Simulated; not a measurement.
Results of a calculation; reference values are marked as such.
Be IV, 1 electrons, occupied as 1s1.

Code: a radial shooting solver on a logarithmic mesh with Libxc functionals. Model: non-relativistic Kohn-Sham, LDA (Slater exchange, Perdew-Wang correlation), spin-polarised, spherical densities, point nucleus; open shells are filled with parallel spins first.

Energy parts (eV):
| part | energy |
|---|---|
| total | -213.915 |
| kinetic | 213.233 |
| electron-nucleus | -430.888 |
| Hartree | 33.568 |
| exchange-correlation | -29.828 |

Orbitals (lengths in bohr, moments of r in powers of bohr; <r^-3> diverges for s and p1/2; r(max) is where P^2 peaks; r(90%) holds 90 % of the orbital's charge):
orbital  occ.  eigenvalue (eV)  <r^-3>  <1/r>  r(90%)  r(max)
1s up       1        -190.0626       -  3.959   0.677  0.2515

The highest occupied level is 1s up at -190.06 eV. The spin density at the nucleus is 20.03 e/bohr^3 (1s 20.03), a Fermi contact field of 1.05e+03 T. The density falls to 0.001 e/bohr^3 at r = 1.26 bohr. The electron density at the nucleus is 20.03 e/bohr^3. For comparison, the ionisation energy in NIST's Atomic Spectra Database is 217.72 eV (theoretical). In exact Kohn-Sham theory the highest level is minus the ionisation energy, but local and semilocal functionals leave it too shallow, through self-interaction and a potential that decays too fast; potentials with the right tail come closer. Spin moment in Bohr magnetons: 1. Virial ratio -V/T = 2.00320.

Run time: the run behind this took 0.02 s (wall time) on one thread (processor not recorded).
